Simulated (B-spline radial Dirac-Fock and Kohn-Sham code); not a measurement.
# Conversion-electron coefficients: Ac, 161 keV

Z = 89 (actinium), transition energy 161 keV. Calculated with a radial atomic solver, using a Dirac-Hartree-Slater potential of the neutral atom with a Latter tail (no hole, which puts coefficients of high multipoles low close above an edge), finite nucleus with surface currents. Subshells that would emit electrons below 1 keV are left out.

Input file task.json (cfg lists n, l and occupation; rrms is the nuclear radius in fm):

```json
{"items": [{
  "Z": 89,
  "q": 0,
  "cfg": [[1, 0, 2], [2, 0, 2], [2, 1, 6], [3, 0, 2], [3, 1, 6], [3, 2, 10], [4, 0, 2], [4, 1, 6], [4, 2, 10], [4, 3, 14], [5, 0, 2], [5, 1, 6], [5, 2, 10], [6, 0, 2], [6, 1, 6], [6, 2, 1], [7, 0, 2]],
  "A": 227,
  "rrms": 5.6697,
  "do": "conversion",
  "gamma": [161.0],
  "edges": {"K": 106755.0, "L1": 19840.0, "L2": 19083.0, "L3": 15871.0, "M1": 5002.0, "M2": 4656.0, "M3": 3909.0, "M4": 3370.0, "M5": 3219.0, "N1": 1269.0, "N2": 1080.0, "N3": 890.0, "N4": 675.0, "N5": 639.0, "N6": 319.0, "N7": 319.0, "O1": 272.0, "O2": 215.0, "O3": 167.0, "O4": 80.0, "O5": 80.0}
}]}
```

Run with: `python xray2_run.py task.json out`

```
subshell  electron energy (keV)        E2    E5        M1    M4    M5
       K                  54.25     0.228  1.67      3.56  68.5   132
      L1                 141.16    0.0543  51.7     0.598   145   822
      L2                 141.92     0.528   884    0.0715  34.0   233
      L3                 145.13     0.305   354   0.00377   315  3310
      M1                 156.00    0.0149  19.2     0.142  46.5   296
      M2                 156.34     0.140   288    0.0190  10.9  80.5
      M3                 157.09    0.0855   109   0.00101   105  1210
      M4                 157.63   0.00120  60.5  4.88e-05  2.50  37.0
      M5                 157.78  0.000679  38.8  2.92e-05  4.40   115
   total                             1.44  1990      4.45   794  6880
```

Question: For a pure M1 transition, what fraction of decays emits a photon?

Answer: 1/(1 + α) = 0.183 with the total α = 4.45; the total includes the outer subshells that are not listed.
